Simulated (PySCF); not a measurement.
Trends in electronic spectra. Computed, not measured: TDDFT B3LYP/def2-SVPD, vertical, gas phase, core orbitals frozen in the response in PySCF. Geometries: PBE0-D3(BJ)/def2-SVP; one conformer of each isolated species. Triplets are in the Tamm–Dancoff approximation. Atoms past krypton carry core potentials; spin–orbit coupling is left out.

Question: Rank by computed HOMO–LUMO gap, lowest first.
A. `[GeH3][O]C1=CBC=CC=C1`
B. `C1[SiH2][C@@H]1Cl`
C. `C=C[Si](C=C)(C=C)N(C)C`
D. `C#[C][Sn]([CH3])([CH3])[CH3]`
E. `[SiH3]N([SiH3])[C@@]12[C@H]3[C@@H]1[C@@H]1[C@H]3[C@@H]12`
F. `[BH3-][PH+](C)C`

Answer: A (4.80 eV), C (5.00 eV), B (6.33 eV), E (6.48 eV), D (7.21 eV), F (7.88 eV).

| SMILES | gap (eV) | first f ≥ 0.01 (nm) | S1 (eV) | f (S1) | HOMO (eV) | LUMO (eV) | S1 mainly |
| --- | --- | --- | --- | --- | --- | --- | --- |
| [GeH3][O]C1=CBC=CC=C1 | 4.80 | 288 | 4.31 | 0.013 | -6.83 | -2.03 | H→L (40%) |
| C=C[Si](C=C)(C=C)N(C)C | 5.00 | 268 | 4.17 | 0.009 | -5.91 | -0.91 | H→L (99%) |
| Cl[C@@H]1C[SiH2]1 | 6.33 | 224 | 5.55 | 0.079 | -6.83 | -0.50 | H→L (72%) |
| [SiH3]N([SiH3])[C@@]12[C@@H]3[C@H]4[C@@H]3[C@@H]1[C@H]42 | 6.48 | 218 | 5.65 | 0.007 | -6.44 | 0.04 | H-1→L (84%) |
| C#[C][Sn]([CH3])([CH3])[CH3] | 7.21 | 190 | 6.08 | 0.000 | -7.34 | -0.13 | H-1/H→L+1/L+2 (≥73%) |
| [BH3-][PH+](C)C | 7.88 | 175 | 7.08 | 0.024 | -7.94 | -0.06 | H→L (96%) |

H and L stand for HOMO and LUMO. A slash joins orbitals within 0.01 eV of each other, whose weights are summed (≥ marks a lower bound).

- `[GeH3][O]C1=CBC=CC=C1`: Löwdin shares by element: HOMO carbon 51% or more, boron 14% (atoms not listed hold the other 35%); LUMO carbon 66% or more (atoms not listed hold the other 34%).
- `C=C[Si](C=C)(C=C)N(C)C`: Löwdin shares by element: HOMO nitrogen 54%, carbon 17% or more, silicon 5% (atoms not listed hold the other 24%); LUMO carbon 64% or more (atoms not listed hold the other 36%).
- `Cl[C@@H]1C[SiH2]1`: Löwdin shares by element: HOMO carbon 39%, chlorine 27%, silicon 24%; LUMO silicon 36%, chlorine 17%, carbon 12% or more, hydrogen 11% or more (atoms not listed hold the other 25%).
- `[SiH3]N([SiH3])[C@@]12[C@@H]3[C@H]4[C@@H]3[C@@H]1[C@H]42`: Löwdin shares by element: HOMO carbon 62% or more (atoms not listed hold the other 38%); LUMO silicon 45%, nitrogen 7%, hydrogen 6% or more (atoms not listed hold the other 41%).
- `C#[C][Sn]([CH3])([CH3])[CH3]`: Löwdin shares by element: HOMO (one of a set within 0.03 eV) carbon 74% or more, tin 8% (atoms not listed hold the other 19%); LUMO tin 34%, carbon 25% or more (atoms not listed hold the other 41%).
- `[BH3-][PH+](C)C`: Löwdin shares by element: HOMO (one of a set within 0.03 eV) hydrogen 43% or more, boron 42%, phosphorus 6%; LUMO carbon 30%, phosphorus 12%, hydrogen 11% or more (atoms not listed hold the other 46%).

Run times: 6 timed runs behind this (TDDFT B3LYP/def2-SVPD; inputs of 9 to 25 atoms) took 18 s to 10 min of wall time each (median 5.1 min), on one thread of various Arm Neoverse and Intel Xeon processors (where recorded). Some hosts were shared, so the times are rough.
